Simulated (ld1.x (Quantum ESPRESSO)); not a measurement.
## Pseudopotential generation for Ce (Z = 58): TM semilocal, revPBE, scalar-relativistic.

ld1.x (Quantum ESPRESSO) 7.5 was run on this input:

```
&input
   title='Ce', zed=58., rel=1, dft='REVPBE', iswitch=3,
   config='[Xe] 4f1 5d1 6s2 6p0',
   nld=4, rlderiv=4.30, eminld=-4.0, emaxld=5.0, deld=0.02
 /
 &inputp
   pseudotype=1, tm=.true., lloc=3,
   nlcc=.true., rcore=0.65,
   file_pseudopw='Ce.pp', file_wfcaegen='ae.wfc', file_wfcncgen='nc.wfc'
 /
4
6S  1  0   2.00   0.00  3.95  3.95  0.0
5P  2  1   6.00   0.00  1.85  1.85  0.0
5D  3  2   1.00   0.00  2.30  2.30  0.0
4F  4  3   1.00   0.00  0.80  0.80  0.0
 &test
   configts(1)='4f1 5p6 5d1 6s2 6p0'
 /
```

Command:

```bash
ld1.x < Ce.in > Ce.out
```

Output (shortened: banner, matrices, multipoles, cross overlaps and the repeated all-electron block are left out):

```
Program LD1 v.7.5
     --------------------------- All-electron run ----------------------------

     Ce
     scalar relativistic calculation

     atomic number is 58.00
     dft =REVPBE   lsd =0 sic =0 latt =0  beta=0.20 tr2=1.0E-14
     Exchange-correlation= REVPBE
                           (   1   4   4   4   0   0   0)
     mesh =1255 r(mesh) = 100.94310 a.u. xmin = -7.00 dx = 0.01250
     1 Ry =  13.60569312 eV, c = 137.03599908

     n l     nl                  e(Ry)          e(Ha)          e(eV)
     1 0     1S 1( 2.00)     -2959.9786     -1479.9893    -40272.5603
     2 0     2S 1( 2.00)      -473.9372      -236.9686     -6448.2435
     2 1     2P 1( 6.00)      -424.4111      -212.2055     -5774.4070
     3 0     3S 1( 2.00)      -102.0581       -51.0290     -1388.5707
     3 1     3P 1( 6.00)       -86.3109       -43.1555     -1174.3197
     4 0     4S 1( 2.00)       -20.6541       -10.3271      -281.0134
     4 1     4P 1( 6.00)       -15.5149        -7.7575      -211.0915
     3 2     3D 1(10.00)       -63.9621       -31.9811      -870.2488
     5 0     5S 1( 2.00)        -2.9824        -1.4912       -40.5782
     5 1     5P 1( 6.00)        -1.7069        -0.8535       -23.2237
     4 2     4D 1(10.00)        -8.1207        -4.0603      -110.4871
     4 3     4F 1( 1.00)        -0.3934        -0.1967        -5.3525
     5 2     5D 1( 1.00)        -0.2223        -0.1112        -3.0250
     6 0     6S 1( 2.00)        -0.2721        -0.1360        -3.7017
     6 1     6P 1( 0.00)        -0.0981        -0.0490        -1.3343

     final scf error:  5.2E-15 reached in  31 iterations

     Etot =  -17721.456332 Ry,   -8860.728166 Ha, -241112.696546 eV

     Ekin =   18784.114466 Ry,    9392.057233 Ha,  255570.897013 eV
     Encl =  -42926.813120 Ry,  -21463.406560 Ha, -584049.046066 eV
     Eh   =    6840.181606 Ry,    3420.090803 Ha,   93065.411834 eV
     Exc  =    -418.939283 Ry,    -209.469642 Ha,   -5699.959328 eV

     normalization and overlap integrals

     s(1S/1S) =  1.000000  <r> =   0.0246  <r2> =    0.0008  r(max) =   0.0158
     s(2S/2S) =  1.000000  <r> =   0.1052  <r2> =    0.0131  r(max) =   0.0887
     s(2P/2P) =  1.000000  <r> =   0.0924  <r2> =    0.0104  r(max) =   0.0717
     s(3S/3S) =  1.000000  <r> =   0.2786  <r2> =    0.0887  r(max) =   0.2534
     s(3P/3P) =  1.000000  <r> =   0.2767  <r2> =    0.0887  r(max) =   0.2502
     s(4S/4S) =  1.000000  <r> =   0.6373  <r2> =    0.4580  r(max) =   0.5928
     s(4P/4P) =  1.000000  <r> =   0.6747  <r2> =    0.5174  r(max) =   0.6154
     s(3D/3D) =  1.000000  <r> =   0.2536  <r2> =    0.0758  r(max) =   0.2049
     s(5S/5S) =  1.000000  <r> =   1.5179  <r2> =    2.5872  r(max) =   1.3697
     s(5P/5P) =  1.000000  <r> =   1.7587  <r2> =    3.5047  r(max) =   1.5520
     s(4D/4D) =  1.000000  <r> =   0.7442  <r2> =    0.6420  r(max) =   0.6551
     s(4F/4F) =  1.000000  <r> =   1.1051  <r2> =    1.6268  r(max) =   0.7061
     s(5D/5D) =  1.000000  <r> =   2.9514  <r2> =   10.5623  r(max) =   2.1480
     s(6S/6S) =  1.000000  <r> =   4.3631  <r2> =   21.5634  r(max) =   3.7699
     s(6P/6P) =  1.000000  <r> =   5.9986  <r2> =   41.4348  r(max) =   4.9016

     ------------------------ End of All-electron run ------------------------

     --------------------- Generating NC pseudopotential ---------------------

      Generating local pot.: lloc=3, matching radius rcloc =   0.8000

      Computing core charge for nlcc:

       r > 0.66 : true rho core
       r < 0.66 : rho core = a sin(br)/r    a=  64.81  b=   3.40

      Integrated core pseudo-charge :  24.04

      Wfc   6S  rcut= 3.914  Using Troullier-Martins method

      Wfc   5P  rcut= 1.849  Using Troullier-Martins method

      Wfc   5D  rcut= 2.315  Using Troullier-Martins method

     ------------------- End of pseudopotential generation -------------------

     Computing logarithmic derivative in   4.29876

       Warning: n=3, l=1 expected 1 nodes, found 0
       Setting wfc to zero for this iteration
       (This warning will only be printed once per wavefunction)

     Computing logarithmic derivative in   4.29876
     Computing the partial wave expansion
     R is outside the sphere for l=    0 j= 0.00
     R is outside the sphere for l=    1 j= 0.00
     R is outside the sphere for l=    2 j= 0.00
       no projector for channel:   3

     ---------------------- Testing the pseudopotential ----------------------

     Ce
     scalar relativistic calculation

     atomic number is 58.00   valence charge is 10.00
     dft =REVPBE   lsd =0 sic =0 latt =0  beta=0.20 tr2=1.0E-14
     mesh =1255 r(mesh) = 100.94310 xmin = -7.00 dx = 0.01250

     n l     nl             e AE (Ry)        e PS (Ry)    De AE-PS (Ry)
     4 3     4F   1( 1.00)       -0.39340       -0.39272       -0.00068
     2 1     5P   1( 6.00)       -1.70691       -1.70692        0.00001
     3 2     5D   1( 1.00)       -0.22234       -0.22233       -0.00000
     1 0     6S   1( 2.00)       -0.27207       -0.27207        0.00000
     3 1     6P   1( 0.00)       -0.09807       -0.09807        0.00000

     eps = 3.0E-15  iter = 16

     Etot =  -17721.456332 Ry,   -8860.728166 Ha, -241112.696546 eV
     Etotps =  -115.995267 Ry,     -57.997634 Ha,   -1578.196011 eV

     Ekin =      37.895177 Ry,      18.947588 Ha,     515.590149 eV
     Encl =    -130.054771 Ry,     -65.027385 Ha,   -1769.485303 eV
     Ehrt =      40.632762 Ry,      20.316381 Ha,     552.836891 eV
     Ecxc =     -75.940104 Ry,     -37.970052 Ha,   -1033.217746 eV
     (Ecc =     -65.325024 Ry,     -32.662512 Ha,    -888.792224 eV)
     Epseu=      11.471668 Ry,       5.735834 Ha,     156.079998 eV

     ---------------------- End of pseudopotential test ----------------------
```

Generation and configuration tests took about 2.4 s on one core of a shared server CPU.

Transferability test of the new file with ld1.x, input:

```
&input
   title='Ce', zed=58., rel=1, dft='REVPBE', iswitch=2,
   config='[Xe] 4f1 5d1 6s2 6p0'
 /
 &test
   file_pseudo='Ce.pp', nconf=8,
   configts(1)='4f1 5p6 5d1 6s2 6p0',
   configts(2)='4f1 5p6 5d1 6s1 6p0',
   configts(3)='4f1 5p6 5d1 6s0 6p0',
   configts(4)='4f1 5p6 5d0 6s0 6p0',
   configts(5)='4f1 5p6 5d1 6s0 6p1',
   configts(6)='4f2 5p6 5d0 6s1 6p0',
   configts(7)='4f1 5p6 5d1 6s1 6p1',
   configts(8)='4f0 5p6 5d2 6s2 6p0'
 /
```

```bash
ld1.x < Ce.test.in > Ce.test.out
```

Pseudopotential blocks of its output, shortened (energy terms left out; the distinct warnings before each block abridged to one line each):

```
     Warning: n=3, l=1 expected 1 nodes, found 0
     ---------------------- Testing the pseudopotential ----------------------

     n l     nl             e AE (Ry)        e PS (Ry)    De AE-PS (Ry)
     4 3     4F   1( 1.00)       -0.39340       -0.39272       -0.00068
     2 1     5P   1( 6.00)       -1.70691       -1.70692        0.00001
     3 2     5D   1( 1.00)       -0.22234       -0.22233       -0.00000
     1 0     6S   1( 2.00)       -0.27207       -0.27207        0.00000
     3 1     6P   1( 0.00)       -0.09807       -0.09807        0.00000

     eps = 3.7E-15  iter = 23

     Etot =  -17721.456332 Ry,   -8860.728166 Ha, -241112.696546 eV
     Etotps =  -115.995268 Ry,     -57.997634 Ha,   -1578.196021 eV

     ---------------------- End of pseudopotential test ----------------------

          ---------------------- Testing the pseudopotential ----------------------

     n l     nl             e AE (Ry)        e PS (Ry)    De AE-PS (Ry)
     4 3     4F   1( 1.00)       -0.82519       -0.81497       -0.01023  !
     2 1     5P   1( 6.00)       -2.13820       -2.13328       -0.00492
     3 2     5D   1( 1.00)       -0.62486       -0.62287       -0.00199
     1 0     6S   1( 1.00)       -0.61610       -0.61635        0.00024
     3 1     6P   1( 0.00)       -0.39638       -0.39638        0.00000

     eps = 2.9E-15  iter = 16

     Etot =  -17721.015417 Ry,   -8860.507708 Ha, -241106.697587 eV
     Etotps =  -115.554204 Ry,     -57.777102 Ha,   -1572.195035 eV
     dEtot_ae =       0.440915 Ry
     dEtot_ps =       0.441064 Ry,   Delta E=      -0.000149 Ry

     ---------------------- End of pseudopotential test ----------------------

          ---------------------- Testing the pseudopotential ----------------------

     n l     nl             e AE (Ry)        e PS (Ry)    De AE-PS (Ry)
     4 3     4F   1( 1.00)       -1.33068       -1.30759       -0.02309  !
     2 1     5P   1( 6.00)       -2.63862       -2.62876       -0.00987  !
     3 2     5D   1( 1.00)       -1.08650       -1.08299       -0.00350
     1 0     6S   1( 0.00)       -1.00489       -1.00715        0.00226
     3 1     6P   1( 0.00)       -0.74147       -0.22244       -0.51903  !

     eps = 9.9E-15  iter = 14

     Etot =  -17720.210561 Ry,   -8860.105281 Ha, -241095.746970 eV
     Etotps =  -114.748119 Ry,     -57.374060 Ha,   -1561.227698 eV
     dEtot_ae =       1.245771 Ry
     dEtot_ps =       1.247149 Ry,   Delta E=      -0.001378 Ry

     ---------------------- End of pseudopotential test ----------------------

          ---------------------- Testing the pseudopotential ----------------------

     n l     nl             e AE (Ry)        e PS (Ry)    De AE-PS (Ry)
     4 3     4F   1( 1.00)       -2.10052       -2.07335       -0.02716  !
     2 1     5P   1( 6.00)       -3.37296       -3.36505       -0.00791  !
     3 2     5D   1( 0.00)       -1.73556       -1.73314       -0.00242
     1 0     6S   1( 0.00)       -1.52082       -1.52422        0.00340
     3 1     6P   1( 0.00)       -1.19092       -0.35728       -0.83364  !

     eps = 6.3E-15  iter =  9

     Etot =  -17718.805387 Ry,   -8859.402693 Ha, -241076.628596 eV
     Etotps =  -113.346069 Ry,     -56.673035 Ha,   -1542.151833 eV
     dEtot_ae =       2.650945 Ry
     dEtot_ps =       2.649199 Ry,   Delta E=       0.001747 Ry

     ---------------------- End of pseudopotential test ----------------------

          BEWARE! Errors in PS-KS equations
     ---------------------- Testing the pseudopotential ----------------------

     n l     nl             e AE (Ry)        e PS (Ry)    De AE-PS (Ry)
     4 3     4F   1( 1.00)       -0.90484       -1.30759        0.40275  !
     2 1     5P   1( 6.00)       -2.21652       -2.62876        0.41224  !
     3 2     5D   1( 1.00)       -0.68603       -1.08299        0.39696  !
     1 0     6S   1( 0.00)       -0.65878       -0.44224       -0.21654  !
     3 1     6P   1( 1.00)       -0.43768       -0.04196       -0.39572  !

     eps = 8.1E-15  iter = 37

     Etot =  -17720.794450 Ry,   -8860.397225 Ha, -241103.691182 eV
     Etotps =  -114.790076 Ry,     -57.395038 Ha,   -1561.798552 eV
     dEtot_ae =       0.661882 Ry
     dEtot_ps =       1.205192 Ry,   Delta E=      -0.543310 Ry

     ---------------------- End of pseudopotential test ----------------------

          ---------------------- Testing the pseudopotential ----------------------

     n l     nl             e AE (Ry)        e PS (Ry)    De AE-PS (Ry)
     4 3     4F   1( 2.00)       -0.45637       -0.40154       -0.05483  !
     2 1     5P   1( 6.00)       -1.94825       -1.94855        0.00029
     3 2     5D   1( 0.00)       -0.53410       -0.53862        0.00451
     1 0     6S   1( 1.00)       -0.57626       -0.58724        0.01098  !
     3 1     6P   1( 0.00)       -0.37436       -0.37436        0.00000

     eps = 7.7E-15  iter = 20

     Etot =  -17721.071325 Ry,   -8860.535662 Ha, -241107.458258 eV
     Etotps =  -115.566086 Ry,     -57.783043 Ha,   -1572.356705 eV
     dEtot_ae =       0.385007 Ry
     dEtot_ps =       0.429182 Ry,   Delta E=      -0.044175 Ry

     ---------------------- End of pseudopotential test ----------------------

          BEWARE! Errors in PS-KS equations
     ---------------------- Testing the pseudopotential ----------------------

     n l     nl             e AE (Ry)        e PS (Ry)    De AE-PS (Ry)
     4 3     4F   1( 1.00)       -0.47644       -1.07852        0.60208  !
     2 1     5P   1( 6.00)       -1.78971       -2.40188        0.61217  !
     3 2     5D   1( 1.00)       -0.28762       -0.86477        0.57715  !
     1 0     6S   1( 1.00)       -0.31677       -0.00000       -0.31677  !
     3 1     6P   1( 1.00)       -0.13562       -0.03117       -0.10445  !

     eps = 9.8E-15  iter = 62

     Etot =  -17721.278439 Ry,   -8860.639220 Ha, -241110.276191 eV
     Etotps =  -114.833060 Ry,     -57.416530 Ha,   -1562.383375 eV
     dEtot_ae =       0.177893 Ry
     dEtot_ps =       1.162208 Ry,   Delta E=      -0.984315 Ry

     ---------------------- End of pseudopotential test ----------------------

          ---------------------- Testing the pseudopotential ----------------------

     n l     nl             e AE (Ry)        e PS (Ry)    De AE-PS (Ry)
     4 3     4F   1( 0.00)       -0.83527       -0.97606        0.14079  !
     2 1     5P   1( 6.00)       -1.89429       -1.91197        0.01768  !
     3 2     5D   1( 2.00)       -0.29705       -0.29988        0.00283
     1 0     6S   1( 2.00)       -0.28941       -0.28327       -0.00615  !
     3 1     6P   1( 0.00)       -0.10023       -0.10023        0.00000

     eps = 7.7E-15  iter = 23

     Etot =  -17721.103635 Ry,   -8860.551817 Ha, -241107.897856 eV
     Etotps =  -115.584152 Ry,     -57.792076 Ha,   -1572.602499 eV
     dEtot_ae =       0.352697 Ry
     dEtot_ps =       0.411116 Ry,   Delta E=      -0.058419 Ry

     ---------------------- End of pseudopotential test ----------------------
```
